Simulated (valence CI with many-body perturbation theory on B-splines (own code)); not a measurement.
The numbers below are computed, except where a source is named.
## Basis-set convergence for Ra82+

Method: valence CI with perturbative core correlation (CI+MBPT): four valence electrons over a frozen Dirac-Fock core [He], radial functions for each j: 9 s, 9 p, 8 d, 6 f, 3 g, 1 h, with the one-electron correlation potential Σ1 (screened to all orders), the two-electron term Σ2, the three-electron term Σ3, Breit, model QED; selected single and double excitations, second order for the rest, scaled by the run's own slope (own B-spline code, finite nucleus).

No measured spectrum was set against this ion. As an estimate, large intervals hold to a few tenths of a per cent, small ones and those within an open d or f shell to about a per cent.

The reference run has the lowest level (2s^2 2p1/2^2) J=0 and an ionisation energy of 27832.2 eV. Its largest variational space holds 20000 state functions.

Levels are named by their leading jj configuration (3d3/2^4 stands for four electrons in 3d with j = 3/2), which in mixed levels can hold well under half, so a name can repeat and another be missing. Letters in brackets count levels of one name in rising energy.

Changed runs:
A. basis 6 s, 6 p, 5 d, 3 f, 1 g
B. basis 5 s, 5 p, 4 d, 2 f

Excitation energies of the reference run in Ry, and shifts in cm⁻¹:

```
                     Level  Reference       A       B
    (2s^2 2p1/2 2p3/2) J=1     235.77    +299     +32
    (2s^2 2p1/2 2p3/2) J=2     237.04    +506    +494
    (2s 2p1/2^2 2p3/2) J=2     265.72    -129    -664
    (2s 2p1/2^2 2p3/2) J=1     273.95     -91    -318
        (2s^2 2p3/2^2) J=2     475.86    +555    +245
        (2s^2 2p3/2^2) J=0     481.86    +418    +300
(2s 2p1/2 2p3/2^2) J=2 [a]     499.04     -52    -934
    (2s 2p1/2 2p3/2^2) J=3     502.47    +417     -59
    (2s 2p1/2 2p3/2^2) J=0     509.01    -165    -663
(2s 2p1/2 2p3/2^2) J=1 [a]     511.10    +210    -228
(2s 2p1/2 2p3/2^2) J=2 [b]     511.55    +357    +179
(2s 2p1/2 2p3/2^2) J=1 [b]     512.02    +164    -190
    Ionisation energy (eV)    27832.2  +0.059  -0.035
```

Cost: 3 timed runs behind this took 5.1 to 16 s of wall time each, on one thread of Arm Neoverse V2. The hosts were shared with other jobs.
